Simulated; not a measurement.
Reactions of `O[SiH2][GeH2][F]`.

Computed with an electronic-structure code on PBE0-D4/def2-TZVP structures; ΔE is electronic, products minus reactants. CCSD(T)/CBS adds triple-zeta CCSD(T) − MP2 to the extrapolated MP2 energy (def2 sets, frozen cores). This one scheme is used for every species, atoms too. DFT in def2-TZVPP. Open shells (•) are unrestricted, without spin–orbit coupling. Spin–orbit coupling would lower the free atoms: a little for F, O, Si; clearly for Ge. Bonds to Ge are less sure, by a few kJ/mol each and by 10 to 20 or more in all where they break to atoms, as the def2 sets lack core-valence functions. Scalar relativity is left out up to krypton. Each species was taken in one conformer, which may not be the lowest.

```tsv
reaction	CCSD(T)/CBS(def2) (kJ/mol)
`O[SiH2][GeH2][F]` → F• + Ge• + 5 H• + O• + Si•	2888
`O[SiH2][GeH2][F]` → `[F][GeH]` + `O[SiH3]`	122
`O[SiH2][GeH2][F]` + `C[SiH3]` → `C[SiH2][GeH2][F]` + `O[SiH3]`	?
`O[SiH2][GeH2][F]` + `[OH][GeH3]` → `O[SiH2][O][GeH3]` + `[F][GeH3]`	?
`O[SiH2][GeH2][F]` + SiH₄ → `[F][GeH2][SiH2][SiH3]` + H₂O	69
`O[SiH2][GeH2][F]` + `O[SiH2][SiH2]Cl` → `O[SiH2][SiH2][SiH2]Cl` + `[OH][GeH2][F]`	?
`O[SiH2][GeH2][F]` + HCl → `[F][GeH2][SiH2]Cl` + H₂O	-8
`O[SiH2][GeH2][F]` → `[F][GeH2][O][SiH3]`	-49
`O[SiH2][GeH2][F]` → `[GeH2]` + `O[SiH2]F`	72
`O[SiH2][GeH2][F]` → `[F][GeH3]` + `O[SiH]`	192
```

Question: Fill in the missing values. (Estimate.)

Answer: The calculation gave: `O[SiH2][GeH2][F]` + `C[SiH3]` → `C[SiH2][GeH2][F]` + `O[SiH3]`: -5.4 kJ/mol; `O[SiH2][GeH2][F]` + `[OH][GeH3]` → `O[SiH2][O][GeH3]` + `[F][GeH3]`: -122.5 kJ/mol; `O[SiH2][GeH2][F]` + `O[SiH2][SiH2]Cl` → `O[SiH2][SiH2][SiH2]Cl` + `[OH][GeH2][F]`: +44.9 kJ/mol.

Largest T1 diagnostic: 0.016, for `O[SiH]`.

Wall-clock times of runs on species here (2 to 12 atoms): PBE0-D4/def2-TZVPP single point (20 runs), 0.2 to 3.9 s each; PBE0-D4/def2-TZVP vibrational analysis (17 runs), 0.8 s to 2.4 min each. They ran on 2 to 4 threads of various AMD EPYC, Arm Neoverse and Intel Xeon processors (where recorded). Some hosts were shared, and the program was a development build.
